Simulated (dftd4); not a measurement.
CH₃O, charge -1, singlet, at a GFN2-xTB geometry (a state made from the parent by changing its charge); D4 for tpssh in dftd4.

Here is a job for dftd4.
```
$ dftd4 mol.xyz --func tpssh --charge -1 --json dftd4.json --noedisp

# file mol.xyz
5

C     -0.51390156     0.07626767     0.02223563
O      0.76449148    -0.11345749    -0.03307821
H     -1.00021609    -0.07494676     1.06091615
H     -0.87862308     1.13345583    -0.27366344
H     -1.15368332    -0.60845513    -0.65604075
```

The log (banner, timings and long lists left out):

```
                    ____  _____ _____     ____  _  _
      -------------|  _ \|  ___|_   _|---|  _ \| || |------------
     |             | | | | |_    | | ___ | | | | || |_           |
     |             | |_| |  _|   | ||___|| |_| |__   _|          |
     |             |____/|_|     |_|     |____/   |_|            |
     |             ===================================           |
     |            E. Caldeweyher, S. Ehlert & S. Grimme          |
     |          Mulliken Center for Theoretical Chemistry        |
     |                    University of Bonn                     |
      -----------------------------------------------------------

Rational (Becke-Johnson) damping: tpssh-D4-ATM
---------------------
  s6         1.0000
  s8         1.8590
  s9         1.0000
  a1         0.4429
  a2         4.6023
 alp        16.0000
--------------------

Dispersion energy:      -2.4001086465539E-03 Eh

[Info] JSON dump of results written to 'dftd4.json'
```
